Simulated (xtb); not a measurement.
Relaxation of CH7OSi2 (charge +1) (drawn as O[SiH+]C[SiH3]). Method: GFN2-xTB (xtb).

```bash
xtb start.xyz --gfn 2 --chrg 1 --uhf 0 --ohess vtight --cycles 600 --iterations 500
```

```xyz
11

C      0.962177    -0.002061     0.331131
Si     0.212082     1.354209    -0.709094
O     -0.580688     0.966987    -2.180545
Si    -0.369606    -1.207516     0.839459
H      1.736645    -0.534206    -0.258350
H      1.425054     0.440154     1.236985
H      0.290905     2.752201    -0.261258
H     -1.521835     0.805020    -1.919000
H     -0.984908    -1.794807    -0.360180
H     -1.395678    -0.505037     1.624550
H      0.225887    -2.274952     1.656439
```

Output:

```
   -------------------------------------------------
          |                Calculation Setup                |
           -------------------------------------------------

          program call               : xtb start.xyz --gfn 2 --chrg 1 --uhf 0 --ohess vtight --cycles 600 --iterations 500
          coordinate file            : start.xyz


           -------------------------------------------------
          |                 G F N 2 - x T B                 |
           -------------------------------------------------

        Reference                      10.1021/acs.jctc.8b01176
      * Hamiltonian:
        H0-scaling (s, p, d)           1.850000    2.230000    2.230000
        zeta-weighting                 0.500000
      * Dispersion:
        s8                             2.700000
        a1                             0.520000
        a2                             5.000000
        s9                             5.000000
      * Repulsion:
        kExp                           1.500000    1.000000
        rExp                           1.000000
      * Coulomb:
        alpha                          2.000000
        third order                    shell-resolved
        anisotropic                    true
        a3                             3.000000
        a5                             4.000000
        cn-shift                       1.200000
        cn-exp                         4.000000
        max-rad                        5.000000


          ...................................................
          :                      SETUP                      :
          :.................................................:
          :  # basis functions                  35          :
          :  # atomic orbitals                  33          :
          :  # shells                           17          :
          :  # electrons                        24          :
          :  max. iterations                   500          :
          :  Hamiltonian                  GFN2-xTB          :
          :  restarted?                      false          :
          :  GBSA solvation                  false          :
          :  PC potential                    false          :
          :  electronic temp.          300.0000000     K    :
          :  accuracy                    1.0000000          :
          :  -> integral cutoff          0.2500000E+02      :
          :  -> integral neglect         0.1000000E-07      :
          :  -> SCF convergence          0.1000000E-05 Eh   :
          :  -> wf. convergence          0.1000000E-03 e    :
          :  Broyden damping             0.4000000          :
          :  net charge                          1          :
          :  unpaired electrons                  0          :
          ...................................................

 iter      E             dE          RMSdq      gap      omega  full diag
   1    -12.7861037 -0.127861E+02  0.954E+00    4.88       0.0  T
   2    -12.9162004 -0.130097E+00  0.754E+00    2.83       1.0  T
   3    -12.9244612 -0.826083E-02  0.402E+00    3.12       1.0  T
   4    -12.9184632  0.599807E-02  0.221E+00    1.76       1.0  T
   5    -12.9359304 -0.174672E-01  0.784E-01    2.64       1.0  T
   6    -12.9361087 -0.178334E-03  0.468E-01    2.54       1.0  T
   7    -12.9363478 -0.239131E-03  0.228E-01    2.62       1.0  T
   8    -12.9365145 -0.166674E-03  0.624E-02    2.70       1.0  T
   9    -12.9365142  0.342744E-06  0.304E-02    2.69       1.0  T
  10    -12.9365176 -0.347000E-05  0.793E-03    2.70       3.8  T
  11    -12.9365179 -0.303576E-06  0.301E-03    2.71      10.0  T
  12    -12.9365179  0.313093E-07  0.265E-03    2.70      11.4  T
  13    -12.9365179 -0.412506E-07  0.136E-03    2.71      22.2  T
  14    -12.9365180 -0.108475E-07  0.178E-04    2.71     169.3  T
  15    -12.9365180 -0.197957E-10  0.478E-05    2.71     631.3  T

   *** convergence criteria satisfied after 15 iterations ***

         #    Occupation            Energy/Eh            Energy/eV
      -------------------------------------------------------------
         1        2.0000           -0.9797771             -26.6611
       ...           ...                  ...                  ...
         6        2.0000           -0.6943572             -18.8944
         7        2.0000           -0.6855191             -18.6539
         8        2.0000           -0.6596711             -17.9506
         9        2.0000           -0.6339450             -17.2505
        10        2.0000           -0.5948726             -16.1873
        11        2.0000           -0.5846219             -15.9084
        12        2.0000           -0.5779768             -15.7275 (HOMO)
        13                         -0.4785323             -13.0215 (LUMO)
        14                         -0.3930907             -10.6965
        15                         -0.3770752             -10.2607
        16                         -0.3427376              -9.3264
[...]
    11   1 H    0.999 --     4 Si   0.897
 ---------------------------------------------------------------------------

Topologies differ in total number of bonds
Writing topology from bond orders to xtbtopo.mol

molecular dipole:
                 x           y           z       tot (Debye)
 q only:       -0.007       0.732      -0.636
   full:        0.132       0.927      -0.709       2.985
molecular quadrupole (traceless):
                xx          xy          yy          xz          yz          zz
 q only:       -6.321       0.893       2.894       0.827      -4.545       3.428
  q+dip:       -7.228      -0.679       3.612       1.820      -3.165       3.616
   full:       -5.375       2.163       2.137      -0.219      -3.445       3.238
Molecule has no symmetry elements
It seems to be the C1 point group

           -------------------------------------------------
          |                Geometry Summary                 |
           -------------------------------------------------

      molecular mass/u    :       91.2367235
   center of mass at/Å    :       -0.0948732       0.2528364      -0.1647893
  moments of inertia/u·Å² :        0.4834874E+02   0.2650310E+03   0.2850454E+03
rotational constants/cm⁻¹ :        0.3486674E+00   0.6360627E-01   0.5914016E-01

 * 9 selected distances

     #   Z          #   Z                                           value/Å
     1   6 C        2  14 Si                                      1.8479265 (max)
     2  14 Si       3   8 O                                       1.5756192
     1   6 C        5   1 H                                       1.0940054
     1   6 C        6   1 H                                       1.0907694
     2  14 Si       7   1 H                                       1.4414456
     3   8 O        8   1 H                                       0.9577623 (min)
     4  14 Si       9   1 H                                       1.4617358
     4  14 Si      10   1 H                                       1.4597460
     4  14 Si      11   1 H                                       1.4559721

 * 5 distinct bonds (by element types)

   Z      Z             #   av. dist./Å        max./Å        min./Å
   1 H    6 C           2     1.0923874     1.0940054     1.0907694
   1 H    8 O           1     0.9577623     0.9577623     0.9577623
   1 H   14 Si          4     1.4547249     1.4617358     1.4414456
   6 C   14 Si          1     1.8479265     1.8479265     1.8479265
   8 O   14 Si          1     1.5756192     1.5756192     1.5756192

           -------------------------------------------------
          |               Frequency Printout                |
           -------------------------------------------------
 projected vibrational frequencies (cm⁻¹)
eigval :       -0.00    -0.00    -0.00     0.00     0.00     0.00
eigval :       44.75    96.64   149.52   213.54   379.88   491.36
eigval :      497.03   514.61   566.72   592.26   636.45   684.86
eigval :      738.00   746.18   768.69   842.81   972.22  1070.33
eigval :     1083.07  1383.74  2298.99  2316.48  2350.69  2467.56
eigval :     2942.93  2982.66  3566.14
 reduced masses (amu)
   1: 19.72   2: 22.01   3: 22.23   4: 13.65   5: 21.26   6: 20.05   7: 13.37   8:  4.18
   9: 16.74  10: 14.30  11:  7.62  12:  2.21  13:  8.37  14:  3.70  15:  3.99  16:  8.51
  17:  5.73  18:  4.78  19:  2.51  20:  2.22  21:  4.05  22: 12.03  23:  1.73  24:  5.61
  25: 18.02  26:  2.13  27:  1.75  28:  1.83  29:  2.01  30:  1.94  31:  1.78  32:  1.77
  33:  1.91
 IR intensities (km·mol⁻¹)
   1:  0.35   2:  9.17   3:  6.90   4:  3.23   5:  9.16   6:  4.33   7:  0.45   8:  0.79
   9:  1.38  10: 15.54  11:130.02  12: 13.05  13:123.95  14: 32.05  15:266.81  16: 85.68
  17: 66.20  18: 69.41  19:181.17  20:207.95  21:387.68  22: 78.36  23:  2.34  24:100.19
  25:337.83  26: 13.53  27:192.77  28:216.47  29:201.65  30: 64.29  31:  4.84  32:  3.27
  33:162.68
 Raman intensities (Ä⁴*amu⁻¹)
   1:  0.00   2:  0.00   3:  0.00   4:  0.00   5:  0.00   6:  0.00   7:  0.00   8:  0.00
   9:  0.00  10:  0.00  11:  0.00  12:  0.00  13:  0.00  14:  0.00  15:  0.00  16:  0.00
  17:  0.00  18:  0.00  19:  0.00  20:  0.00  21:  0.00  22:  0.00  23:  0.00  24:  0.00
  25:  0.00  26:  0.00  27:  0.00  28:  0.00  29:  0.00  30:  0.00  31:  0.00  32:  0.00
  33:  0.00
 output can be read by thermo (or use thermo option).
 writing <g98.out> molden fake output.
 recommended (thermochemical) frequency scaling factor: 1.0
           -------------------------------------------------
          |             Thermodynamic Functions             |
           -------------------------------------------------

c1  symmetry found (for desy threshold:  0.10E+00) used in thermo

          ...................................................
          :                      SETUP                      :
          :.................................................:
          :  # frequencies                          27      :
          :  # imaginary freq.                       0      :
          :  linear?                             false      :
          :  only rotor calc.                    false      :
          :  symmetry                               c1      :
          :  rotational number                       1      :
          :  scaling factor                  1.0000000      :
          :  rotor cutoff                   50.0000000 cm⁻¹ :
          :  imag. cutoff                  -20.0000000 cm⁻¹ :
          :.................................................:

    mode    ω/cm⁻¹     T·S(HO)/kcal·mol⁻¹    T·S(FR)/kcal·mol⁻¹   T·S(vib)
   ------------------------------------------------------------------------
       1     44.75    -1.50171 ( 39.09%)    -1.08884 ( 60.91%)    -1.25023
       2     96.64    -1.04980 ( 93.31%)    -0.86109 (  6.69%)    -1.03718
       3    149.52    -0.79853 ( 98.77%)    -0.73187 (  1.23%)    -0.79770
       4    213.54    -0.60022 ( 99.70%)    -0.62634 (  0.30%)    -0.60030
   ------------------------------------------------------------------------

   temp. (K)  partition function   enthalpy   heat capacity  entropy
                                   cal/mol     cal/K/mol   cal/K/mol   J/K/mol
 298.15  VIB   91.7                 3028.999     20.121     18.251
         ROT  0.146E+06              888.752      2.981     26.612
         INT  0.134E+08             3917.752     23.102     44.863
         TR   0.843E+27             1481.254      4.968     39.427
         TOT                        5399.0057    28.0702    84.2897   352.6679

       T/K    H(0)-H(T)+PV         H(T)/Eh          T*S/Eh         G(T)/Eh
   ------------------------------------------------------------------------
    298.15    0.860386E-02    0.801341E-01    0.400487E-01    0.400853E-01
   ------------------------------------------------------------------------

         :::::::::::::::::::::::::::::::::::::::::::::::::::::
         ::                  THERMODYNAMIC                  ::
         :::::::::::::::::::::::::::::::::::::::::::::::::::::
         :: total free energy         -12.813638059355 Eh   ::
         ::.................................................::
         :: total energy              -12.853723400226 Eh   ::
         :: zero point energy           0.071530214630 Eh   ::
         :: G(RRHO) w/o ZPVE           -0.031444873759 Eh   ::
         :: G(RRHO) contrib.            0.040085340870 Eh   ::
         :::::::::::::::::::::::::::::::::::::::::::::::::::::

optimized geometry written to: xtbopt.xyz


           -------------------------------------------------
          | TOTAL ENERGY              -12.853723400226 Eh   |
          | TOTAL ENTHALPY            -12.773589322365 Eh   |
          | TOTAL FREE ENERGY         -12.813638059355 Eh   |
          | GRADIENT NORM               0.000101126909 Eh/α |
          | HOMO-LUMO GAP               3.699626513830 eV   |
           -------------------------------------------------
```

Outcome: the intended bonds are there; minimum. Bonds are judged by distance (1.2 times the sum of covalent radii, 1.32 for bridging hydrogen, 1.5 where pieces are held stiffly; atoms across a flat four-ring of two O, N, S or halogen bridges, and doubly bridged s-block atoms, are not joined).
